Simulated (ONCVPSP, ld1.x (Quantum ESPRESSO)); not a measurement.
Pseudopotentials across the periodic table

Generated with ld1.x 7.5 (TM, RRKJ, ultrasoft, PAW), atompaw 4.2 or ONCVPSP 4.0.1. The cutoff is in Ry: for ld1.x and atompaw files where the sum of valence levels is converged to 10 mRy in a Bessel basis, for ONCV files where the hardest occupied wave has 1 mHa per electron of residual kinetic energy. The error is the largest all-electron minus pseudo excitation energy over each file’s own four to seven test configurations (ionisations up to +4, promotions, holes and added fractions of an electron), all of which were solved. The labels leave out finer settings (local radius, basis sizes, second energies), which also bear on the numbers. Spin-polarised tests are not counted. The rows are a selection from randomly drawn settings: files with unsolved tests, undetermined cutoffs or missed reference levels are left out.

A true bound ghost makes a file unfit for plane-wave use even where its test errors are small: the radial tests pick states by their node count and pass the ghost by.

```csv
element,potential,cutoff (Ry),largest error (meV),bound ghosts
Ti,"RRKJ, Wu–Cohen, fully relativistic, rc 2.05/0.95/1.35 (spd), local s, core correction yes, reference 3p6 3d2.5 4s1.5 4p0",140,-1102,none
Co,"ONCV, PBE, non-relativistic, rc 1.25/1.05/0.85 (spd), local smoothed, core correction no, reference 3s2 3p6 3d7 4s1.5, qcut 9.7/13.5/10.4, projectors 2/2/2",638,+1.9,none
Co,"ONCV, LDA (Perdew-Wang 92), scalar-relativistic, rc 1.25/0.75/0.80 (spd), local smoothed, core correction yes, reference 3s2 3p6 3d7 4s2, qcut 8.6/13.1/13.7, projectors 3/2/1",330,-6.9,none
Ta,"ONCV, Wu-Cohen, non-relativistic, rc 1.90/2.00/2.05 (spd), local smoothed, core correction no, reference 5s2 5p6 5d3 6s1.5, qcut 5.6/7/5.1, projectors 2/1/2",25,-30,none
Re,"ONCV, LDA (Perdew-Wang 92), scalar-relativistic, rc 1.75/1.20/1.95/0.80 (spdf), local smoothed, core correction no, reference 4f14 5s2 5p6 5d5 6s2, qcut 7/7.1/8.5/23, projectors 2/2/2/2",457,-237,"s, p"
Hg,"ONCV, PBE, scalar-relativistic, rc 1.60/1.70/1.60 (spd), local d, core correction yes, reference 5s2 5p6 5d10 6s2, qcut 7.1/10.1/10.8, projectors 2/1/0",47,-25,none
Bk,"ONCV, PBEsol, scalar-relativistic, rc 2.20/2.05/3.25/1.40 (spdf), local smoothed, core correction yes, reference 5f8 6s2 6p6 6d1 7s2, qcut 4.1/5.5/4/14.5, projectors 2/3/2/3",137,-82,s
Cf,"ONCV, revPBE, non-relativistic, rc 2.80/2.40/2.45 (spd), local smoothed, core correction yes, reference 6s2 6p6 6d1.5 7s1.5, qcut 5.4/6/4.2, projectors 2/3/2",25,-120,none
```

**Question.** Fill in the row for Nb: ONCV, PBE, non-relativistic, rc 2.00/1.75/2.35 (spd), local smoothed, core correction no, reference 4s2 4p6 4d3, qcut 5.9/7.2/6, projectors 2/1/2.

**Answer.** cutoff 28 Ry, largest error +37 meV, bound ghosts: none.

Time and hardware: 9 timed runs behind this took 2.6 to 6.6 s of wall time each (median 4.3 s), on one thread (processor not recorded).
